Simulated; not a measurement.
Born–Oppenheimer molecular dynamics of H₅NO₂Zn (9 atoms, charge 0, multiplicity 1). It starts at the highest image of a converged band, a first-order saddle point between two minima.

Computed with RKS PBE0-D4/def2-SVP.

```json
{
 "ensemble": "NVE (velocity Verlet)",
 "time step": "0.5 fs",
 "steps asked": "200",
 "starting velocities drawn for": "100 K",
 "seed": "9500"
}
```

Frames 1 fs apart, positions in Å, forces in eV/Å.

Velocities at 10.0 fs (Å/ps):

```
Zn 0.68 -0.13 -0.60
O 2.35 -0.59 3.17
O -2.86 -0.34 1.39
H 10.13 -6.61 -20.03
N -2.54 1.67 0.44
H -5.07 3.57 -0.82
H -7.51 -0.32 0.86
H 8.52 -0.73 -10.24
H -7.07 3.88 -9.62
```

```xyz
9
Properties=species:S:1:pos:R:3:forces:R:3 time_fs=10.0 energy_less_start_eV=0.008 T=91
Zn -0.426 0.100 -0.637 -0.36 -0.14 -0.09
O 1.492 0.276 0.064 0.37 0.34 -0.30
O -1.363 0.613 -2.082 -0.04 -0.15 0.32
H 0.886 -0.189 0.868 0.18 -0.04 0.17
N -0.371 -0.746 1.126 -0.38 -0.35 0.08
H 1.822 1.141 0.325 0.10 0.00 0.03
H -0.824 1.049 -2.740 0.19 0.16 -0.25
H -0.428 -1.764 1.178 0.03 0.07 -0.05
H -0.998 -0.404 1.849 -0.07 0.11 0.10
9
Properties=species:S:1:pos:R:3:forces:R:3 time_fs=11.0 energy_less_start_eV=0.013 T=86
Zn -0.425 0.100 -0.638 -0.42 -0.16 -0.08
O 1.494 0.275 0.067 0.51 0.38 -0.56
O -1.365 0.612 -2.081 -0.04 -0.15 0.33
H 0.897 -0.196 0.849 0.14 0.04 0.42
N -0.374 -0.744 1.127 -0.27 -0.44 -0.13
H 1.817 1.145 0.325 0.07 -0.04 0.09
H -0.830 1.050 -2.740 0.20 0.17 -0.27
H -0.420 -1.764 1.168 -0.05 0.12 0.00
H -1.005 -0.399 1.840 -0.14 0.08 0.20
9
Properties=species:S:1:pos:R:3:forces:R:3 time_fs=12.0 energy_less_start_eV=0.021 T=77
Zn -0.424 0.100 -0.638 -0.47 -0.18 -0.05
O 1.497 0.275 0.070 0.65 0.41 -0.79
O -1.368 0.612 -2.079 0.07 -0.06 0.20
H 0.909 -0.202 0.834 0.08 0.10 0.63
N -0.377 -0.743 1.127 -0.21 -0.42 -0.26
H 1.814 1.148 0.325 0.05 -0.07 0.14
H -0.835 1.052 -2.743 0.10 0.09 -0.14
H -0.412 -1.764 1.157 -0.13 0.12 0.06
H -1.014 -0.394 1.833 -0.14 0.00 0.22
9
Properties=species:S:1:pos:R:3:forces:R:3 time_fs=13.0 energy_less_start_eV=0.030 T=68
Zn -0.424 0.100 -0.639 -0.49 -0.19 -0.01
O 1.500 0.275 0.072 0.74 0.43 -0.95
O -1.371 0.611 -2.077 0.23 0.07 -0.01
H 0.922 -0.208 0.825 0.01 0.15 0.75
N -0.380 -0.742 1.127 -0.21 -0.30 -0.29
H 1.810 1.150 0.326 0.04 -0.09 0.18
H -0.839 1.055 -2.747 -0.05 -0.04 0.05
H -0.405 -1.762 1.148 -0.20 0.07 0.12
H -1.024 -0.389 1.827 -0.07 -0.10 0.15
9
Properties=species:S:1:pos:R:3:forces:R:3 time_fs=14.0 energy_less_start_eV=0.034 T=62
Zn -0.423 0.100 -0.640 -0.49 -0.20 0.03
O 1.504 0.275 0.074 0.77 0.40 -1.01
O -1.374 0.611 -2.076 0.35 0.18 -0.18
H 0.936 -0.211 0.823 -0.04 0.20 0.77
N -0.383 -0.741 1.127 -0.24 -0.11 -0.26
H 1.807 1.152 0.330 0.05 -0.07 0.21
H -0.843 1.057 -2.751 -0.17 -0.15 0.21
H -0.400 -1.759 1.139 -0.26 -0.02 0.17
H -1.035 -0.385 1.824 0.03 -0.21 0.05
9
Properties=species:S:1:pos:R:3:forces:R:3 time_fs=15.0 energy_less_start_eV=0.032 T=65
Zn -0.423 0.099 -0.640 -0.47 -0.21 0.08
O 1.508 0.276 0.075 0.72 0.32 -0.94
O -1.376 0.610 -2.074 0.38 0.21 -0.23
H 0.948 -0.213 0.829 -0.07 0.25 0.66
N -0.386 -0.741 1.127 -0.25 0.05 -0.21
H 1.805 1.153 0.335 0.06 -0.04 0.21
H -0.849 1.058 -2.753 -0.20 -0.18 0.26
H -0.398 -1.757 1.132 -0.30 -0.11 0.20
H -1.045 -0.383 1.821 0.12 -0.30 -0.03
9
Properties=species:S:1:pos:R:3:forces:R:3 time_fs=16.0 energy_less_start_eV=0.023 T=74
Zn -0.423 0.099 -0.641 -0.43 -0.22 0.13
O 1.512 0.276 0.075 0.61 0.23 -0.76
O -1.379 0.610 -2.072 0.32 0.16 -0.15
H 0.961 -0.213 0.841 -0.08 0.30 0.44
N -0.390 -0.740 1.127 -0.21 0.14 -0.19
H 1.803 1.153 0.342 0.08 -0.01 0.19
H -0.856 1.058 -2.752 -0.13 -0.12 0.18
H -0.398 -1.755 1.127 -0.31 -0.14 0.22
H -1.054 -0.384 1.817 0.15 -0.33 -0.06
9
Properties=species:S:1:pos:R:3:forces:R:3 time_fs=17.0 energy_less_start_eV=0.013 T=86
Zn -0.422 0.099 -0.642 -0.38 -0.22 0.19
O 1.517 0.277 0.075 0.48 0.15 -0.49
O -1.381 0.610 -2.071 0.18 0.04 0.03
H 0.972 -0.210 0.856 -0.07 0.33 0.15
N -0.393 -0.739 1.126 -0.12 0.13 -0.21
H 1.802 1.154 0.351 0.10 0.00 0.14
H -0.865 1.056 -2.750 0.01 0.00 -0.01
H -0.402 -1.755 1.124 -0.30 -0.11 0.21
H -1.062 -0.388 1.813 0.11 -0.31 -0.03
9
Properties=species:S:1:pos:R:3:forces:R:3 time_fs=18.0 energy_less_start_eV=0.005 T=94
Zn -0.422 0.098 -0.642 -0.33 -0.23 0.23
O 1.522 0.278 0.075 0.36 0.12 -0.17
O -1.383 0.610 -2.069 0.04 -0.08 0.22
H 0.983 -0.204 0.874 -0.06 0.34 -0.15
N -0.397 -0.738 1.125 0.00 0.03 -0.25
H 1.801 1.154 0.361 0.10 -0.02 0.07
H -0.874 1.054 -2.748 0.15 0.12 -0.20
H -0.408 -1.756 1.123 -0.27 -0.04 0.19
H -1.069 -0.394 1.809 0.01 -0.24 0.06
9
Properties=species:S:1:pos:R:3:forces:R:3 time_fs=19.0 energy_less_start_eV=0.003 T=97
Zn -0.422 0.098 -0.643 -0.29 -0.23 0.28
O 1.528 0.279 0.075 0.25 0.13 0.13
O -1.385 0.610 -2.068 -0.02 -0.14 0.30
H 0.993 -0.194 0.889 -0.05 0.30 -0.43
N -0.401 -0.737 1.125 0.11 -0.11 -0.29
H 1.802 1.154 0.373 0.10 -0.04 -0.01
H -0.882 1.054 -2.747 0.22 0.18 -0.28
H -0.417 -1.757 1.124 -0.21 0.05 0.15
H -1.076 -0.404 1.805 -0.09 -0.14 0.15
9
Properties=species:S:1:pos:R:3:forces:R:3 time_fs=20.0 energy_less_start_eV=0.002 T=98
Zn -0.422 0.098 -0.643 -0.27 -0.24 0.32
O 1.533 0.280 0.074 0.17 0.17 0.39
O -1.387 0.609 -2.066 0.02 -0.09 0.22
H 1.002 -0.182 0.901 -0.04 0.23 -0.64
N -0.404 -0.736 1.124 0.15 -0.20 -0.28
H 1.804 1.154 0.384 0.11 -0.06 -0.10
H -0.887 1.055 -2.749 0.17 0.14 -0.22
H -0.428 -1.758 1.126 -0.15 0.12 0.10
H -1.083 -0.414 1.803 -0.16 -0.04 0.19
9
Properties=species:S:1:pos:R:3:forces:R:3 time_fs=21.0 energy_less_start_eV=0.001 T=100
Zn -0.422 0.097 -0.644 -0.27 -0.26 0.36
O 1.539 0.281 0.074 0.12 0.22 0.56
O -1.389 0.609 -2.064 0.14 0.03 0.02
H 1.011 -0.167 0.907 -0.02 0.12 -0.75
N -0.408 -0.736 1.123 0.09 -0.23 -0.19
H 1.807 1.153 0.394 0.12 -0.06 -0.17
H -0.891 1.057 -2.753 0.05 0.02 -0.03
H -0.440 -1.758 1.130 -0.07 0.13 0.04
H -1.093 -0.425 1.803 -0.15 0.03 0.16
```

Of the whole run (100 fs, mean temperature of the second half 137 K): The conserved energy stayed within 0.044 meV per atom of its start (net change 0.02 meV per atom), so the integration is sound. The system heated up, since it started high on the potential surface and ran downhill. A run of 0.1 ps of so small a system gives no equilibrium averages. The orbitals stay closed-shell, which can raise the energy where a bond breaks towards radicals; this wasn't checked here.

Time of the run: 8.9 min on 2 threads of Intel(R) Xeon(R) Processor @ 2.70GHz (shared host), peak memory 0.23 GiB.
